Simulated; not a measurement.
Nb(NEt)Cl3 (C2H5Cl3NNb). Total charge 0; singlet. Geometry B3LYP-D4/def2-SVP, basis def2-TZVP.

```tsv
run	HOMO (eV)	LUMO (eV)
A	-8.21	-2.69
B	-7.19	-3.37
C	-6.89	-3.41
D	-10.41	-0.66
E	-6.84	-3.33
```

In the def2 sets Nb takes a core potential; there is no spin–orbit coupling.

**Question.** The runs used PBE, PBE0, r2SCAN, revPBE, ωB97M-V. Estimate which is which.

**Answer.** A PBE0 (25 % exact exchange); B r2SCAN (0 % exact exchange); C PBE (0 % exact exchange); D ωB97M-V (range-separated); E revPBE (0 % exact exchange). Exact exchange lowers occupied and raises empty levels; among semilocal functionals meta-GGAs tend to open the gap a little, and such runs are hard to tell apart. The gap grows from 3.48 eV (PBE) to 9.76 eV (ωB97M-V).

Timing: 5 timed runs behind this (inputs of 12 atoms) took 3.1 to 16 s of wall time each (median 7 s), on 4 threads of Arm Neoverse V2. Of these: wB97M-V/def2-TZVP single point, 16 s. The hosts were shared, and the program was a development build.
